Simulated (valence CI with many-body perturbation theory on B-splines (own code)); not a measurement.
Values are calculated unless marked as measured or tabulated.
A CI+MBPT run for Db XCI

The program does CI of the valence electrons with many-body perturbation theory for a frozen closed Dirac-Fock core.

Command, and the settings that its task file holds:

```sh
python run_cv.py task.json out
```

```
atom Db  Z=105  mass_number=268  rms_radius_fm=5.9599
core [Ne]
valence 3s2 3p3
avg = 1
basis = S
breit = 1
cap = 10000
capref = 1200
cscale = 1
de = 0.0
dress = 0
eps = 2e-08
extrap = 1
h = 0.27
hh = 1
l2 = 3
lcore = 6
maxit = 60
n2 = 5
natural = 1
nlev = 21
nno = [3, 3, 3, 2, 1]
nroot = 26
ns = 4
nsp = [3, 3, 2, 1, 0]
pt2 = 1
qed = 1
rmax = 0.95
rpa = 1
s1 = 1
s2 = 1
s3 = 1
screen = 1
tol = 2e-05
whole = 1
```

Log. The first blocks belong to the next ion, which gives the ionisation energy. Fields: 2J, parity (1 odd), roots, reference size, generating configurations, candidates as configurations/state functions, variational space P, stored matrix elements, Davidson steps; e2 is the range of second-order energies in hartree. The first line gives the box (bohr), its intervals, the orbitals and the steps of their self-consistent field. Window is the range of levels sought, series limit the energy at which the first omitted orbital would enter, core excitation an estimate of the first excitation out of the core, left out the lowest levels not solved, and shifts from estimates the range by which levels moved from their first estimate, all in cm⁻¹.

```
rmax 0.9 intervals 52 orbitals 36 references ['3s2 3p3', '3s2 3p2 3d', '3s 3p4', '3s2 3p 3d2', '3s 3p3 3d'] scf 3 t 0.7
2J=0 par=0 roots 2 ref 26 generators 6 cand 2708/4110 P 720/1000 nnz 0 it 0
2J=0 par=0 roots 2 ref 26 generators 7 cand 2460/4106 P 1394/2094 nnz 0 it 5
   second order: generators 8 cand 1786/3012 e2 -0.00001 -0.00000
reference levels 447, estimated 70, window 22335117 1/cm; series limit 73652766, core excitation 132522085
2J=3 par=1 roots 6 ref 42 generators 7 cand 5616/46566 P 931/3536 nnz 1.3e+06 it 5
2J=3 par=1 roots 6 ref 42 generators 13 cand 7028/63474 P 2033/9998 nnz 8.6e+06 it 5
   second order: generators 20 cand 6710/69095 e2 -0.00579 -0.00062
2J=3 par=0 roots 7 ref 74 generators 6 cand 5085/41616 P 929/3578 nnz 1.3e+06 it 5
2J=3 par=0 roots 7 ref 74 generators 12 cand 6748/64267 P 2045/10000 nnz 8.3e+06 it 6
   second order: generators 22 cand 6703/69069 e2 -0.00329 -0.00100
2J=5 par=0 roots 7 ref 76 generators 6 cand 5153/49105 P 881/3604 nnz 1.5e+06 it 5
2J=5 par=0 roots 7 ref 76 generators 12 cand 6831/76916 P 1936/10000 nnz 8.5e+06 it 9
   second order: generators 22 cand 6843/84328 e2 -0.00400 -0.00178
2J=5 par=1 roots 5 ref 36 generators 6 cand 5698/55197 P 831/3547 nnz 1.3e+06 it 6
2J=5 par=1 roots 5 ref 36 generators 9 cand 6347/71332 P 1840/9995 nnz 8.8e+06 it 9
   second order: generators 20 cand 7653/88386 e2 -0.00605 -0.00217
2J=1 par=1 roots 5 ref 28 generators 6 cand 5081/25846 P 1171/3536 nnz 1.2e+06 it 5
2J=1 par=1 roots 5 ref 28 generators 9 cand 5638/32793 P 2664/9998 nnz 7.5e+06 it 6
   second order: generators 20 cand 6852/47013 e2 -0.00158 -0.00032
2J=1 par=0 roots 5 ref 47 generators 6 cand 5090/25840 P 1185/3562 nnz 1.2e+06 it 4
2J=1 par=0 roots 5 ref 47 generators 9 cand 5605/31397 P 2698/9997 nnz 7.7e+06 it 5
   second order: generators 20 cand 5658/35364 e2 -0.00067 -0.00024
2J=7 par=0 roots 4 ref 54 generators 4 cand 4219/45376 P 784/3554 nnz 1.5e+06 it 4
2J=7 par=0 roots 4 ref 54 generators 8 cand 5894/70868 P 1664/9976 nnz 9.5e+06 it 5
   second order: generators 15 cand 6549/80407 e2 -0.00358 -0.00204
2J=7 par=1 roots 2 ref 25 generators 4 cand 4202/45405 P 809/3532 nnz 1.4e+06 it 4
2J=7 par=1 roots 2 ref 25 generators 6 cand 5075/54604 P 1590/9997 nnz 1.1e+07 it 5
   second order: generators 10 cand 6107/74168 e2 -0.00221 -0.00109
2J=9 par=0 roots 2 ref 34 generators 3 cand 2998/29757 P 875/3543 nnz 1.5e+06 it 4
2J=9 par=0 roots 2 ref 34 generators 4 cand 3628/43812 P 1783/9979 nnz 1e+07 it 5
   second order: generators 13 cand 5679/59626 e2 -0.00081 -0.00073
left out: unestimated 32449507, estimated 25244467, shifts from estimates -97 to 59
```

**Question.** What became of the run, and why?

**Answer.** It gave no result: the setting left no core shell for the response of the core. The program said: "need at least one array to concatenate".

Cost: the run behind this lasted 12 s of wall time on one thread of Arm Neoverse V1. The host was shared, so the time is rough.
